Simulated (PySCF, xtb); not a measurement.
Al(F)2(OH)(NH3) (AlF₂H₄NO), SMILES N.[OH][Al]([F])[F] (of its parts, which are bonded in the computed structure), neutral, multiplicity 1. One conformer was computed; it need not be the lowest.

Harmonic wavenumbers (cm⁻¹) from GFN2-xTB in xtb 6.7.1 at its own minimum, in rising order: 68, 107, 120, 188, 193, 245, 258, 346, 423, 443, 454, 631, 808, 911, 1200, 1473, 1476, 3410, 3417, 3422, 3842.

Problem. What does PBE-D3(BJ)/def2-SVP (PySCF) give at its own minimum? (Estimate from the structure and the level; the computed values follow.)

Solution. 117, 131, 153, 194, 240, 253, 274, 482, 603, 613, 619, 680, 881, 890, 1150, 1565, 1569, 3383, 3507, 3517, 3834. Paired by order, the mean absolute difference is 68 cm⁻¹ and the zero-point energies are 33.5 and 35.2 kcal/mol.
